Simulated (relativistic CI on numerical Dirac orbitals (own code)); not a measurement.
# Electric-dipole transitions in Og¹⁶⁺

Method of calculation: Dirac-Coulomb-Breit CI, orbitals from a KLI potential per configuration, model QED (radiative potential, 1s self-energy scaled to tabulated hydrogen-like ionisation energies up to Z = 110 and extrapolated), unscaled Slater integrals (own radial code, finite nucleus).

CI space (outside the closed core [Xe] 4f14 5d10 5f14 6s2): 6p6.6d2, 6p6.6d.7s, 6p6.6d.6f, 6p6.7s2, 6p5.6d3, 6p6.5g2, 6p6.6f2, 6p6.6d.5g, 6p6.6d.7p, 6p6.5g.7s, 6p6.7s.7p, 6p6.6f.7s, 6p6.6d.6g, 6p5.6d2.6f, 6p6.5g.7p. Double excitations out of closed p, d and f shells are left out; levels of such configurations are missing from the list, as are those of other unlisted configurations, and high levels can miss mixing partners. These lack a partner that the ground configuration has and come out too high: 6p5.6d2.6f.

```tsv
λ vac (nm)	Lower	Upper	A (s⁻¹)	gf	Branching (%)
7.9034	6p6.6d2 3F_2 [1]	6p5.6d3 3F°_2 [197]	1.20e+12	5.62e+00	99.4
12.766	6p6.6d2 3F_2 [1]	6p6.6d.6f 3G°_3 [113]	1.15e+12	1.97e+01	90.8
12.914	6p6.6d2 3F_2 [1]	6p5.6d3 1F°_3 [108]	1.59e+11	2.78e+00	42.6
12.943	6p6.6d2 3F_3 [3]	6p5.6d3 3F°_3 [129]	5.62e+11	9.87e+00	47.8
12.981	6p6.6d2 3F_3 [3]	6p6.6d.6f 3G°_4 [128]	6.44e+11	1.46e+01	56.7
13.004	6p6.6d2 3P_0 [2]	6p5.6d3 3D°_1 [115]	9.71e+11	7.39e+00	78.2
13.087	6p6.6d2 3P_2 [4]	6p6.6d.6f 3D°_2 [131]	7.39e+11	9.49e+00	66.1
13.127	6p6.6d2 1G_4 [5]	6p6.6d.6f 1H°_5 [132]	2.15e+11	6.10e+00	28.2
13.168	6p6.6d2 3P_2 [4]	6p5.6d3 3F°_3 [129]	5.89e+11	1.07e+01	50.1
13.173	6p6.6d2 3P_1 [6]	6p5.6d3 3D°_1 [130]	6.34e+11	4.95e+00	79.7
13.286	6p6.6d2 1G_4 [5]	6p6.6d.6f 3G°_4 [128]	4.81e+11	1.14e+01	42.4
13.352	6p6.6d2 1G_4 [5]	6p6.6d.6f 3G°_5 [127]	8.29e+11	2.44e+01	87.6
13.417	6p6.6d2 3F_2 [1]	6p5.6d3 3F°_2 [89]	6.23e+11	8.41e+00	93.0
13.771	6p6.6d2 1G_4 [5]	6p5.6d3 1F°_3 [121]	6.12e+11	1.22e+01	83.5
13.778	6p6.6d2 3F_4 [7]	6p5.6d3 3D°_3 [138]	4.16e+11	8.29e+00	55.3
13.871	6p6.6d2 3P_2 [8]	6p5.6d3 3D°_1 [139]	5.93e+11	5.13e+00	84.5
13.907	6p6.6d2 3F_4 [7]	6p5.6d3 3F°_4 [137]	7.43e+11	1.94e+01	94.6
13.961	6p6.6d2 3P_2 [8]	6p5.6d3 3D°_3 [138]	3.24e+11	6.62e+00	43.1
14.047	6p6.6d2 1S_0 [9]	6p5.6d3 1P°_1 [140]	6.16e+11	5.47e+00	78.0
14.063	6p6.6d2 3F_4 [7]	6p5.6d3 3D°_3 [135]	2.51e+11	5.20e+00	41.7
14.116	6p6.6d2 3F_3 [3]	6p5.6d3 3F°_4 [112]	2.69e+11	7.24e+00	52.4
14.176	6p6.6d2 3F_3 [3]	6p5.6d3 3D°_2 [110]	3.11e+11	4.68e+00	60.8
14.217	6p6.6d2 3P_2 [8]	6p5.6d3 3P°_2 [136]	6.53e+11	9.89e+00	99.0
14.248	6p6.6d.7s 3D_2 [11]	6p6.6f.7s 3F°_3 [146]	3.43e+11	7.31e+00	87.6
14.251	6p6.6d2 3F_2 [1]	6p5.6d3 3D°_1 [65]	4.07e+11	3.71e+00	90.7
14.253	6p6.6d2 3P_2 [8]	6p5.6d3 3D°_3 [135]	3.44e+11	7.33e+00	57.2
14.353	6p6.6d2 3F_4 [7]	6p6.6d.6f 1H°_5 [132]	5.45e+11	1.85e+01	71.7
14.477	6p6.6d2 1G_4 [5]	6p5.6d3 3F°_4 [112]	2.44e+11	6.89e+00	47.4
15.497	6p6.6d.7s 1D_2 [13]	6p6.6f.7s 1F°_3 [148]	3.37e+11	8.50e+00	86.7
15.598	6p6.6d.7s 3D_3 [12]	6p6.6f.7s 3F°_4 [147]	3.39e+11	1.11e+01	99.3
```

Terms are leading LS components. Brackets give the number of a level in order of energy, since labels repeat. The list gives strong lines, with weight on those to low levels, without lines whose two gauges differ by over a factor of 2.5, among the lowest 200 of 722 levels, so that lines to higher ones, which can be the strongest, are missing. Levels whose partners in the same complex of configurations lie outside the list can be far off, and so can their lines. Rates are taken at the computed energies, electric ones in the length gauge.

At this charge energies of transitions that change n are usually good to better than 1 %, and those within a shell (Δn = 0) to a few per cent. Terms inside the open d or f shell come out 10 to 20 % too wide with unscaled integrals.

LS names give the leading component of a level, which can be under half, so a name can repeat, a term be missing and a line seem to break the LS rules.

Time and hardware: the calculation behind this took 3.5 s (wall time) on one thread of Arm Neoverse N1. The host was shared, so the time is rough.
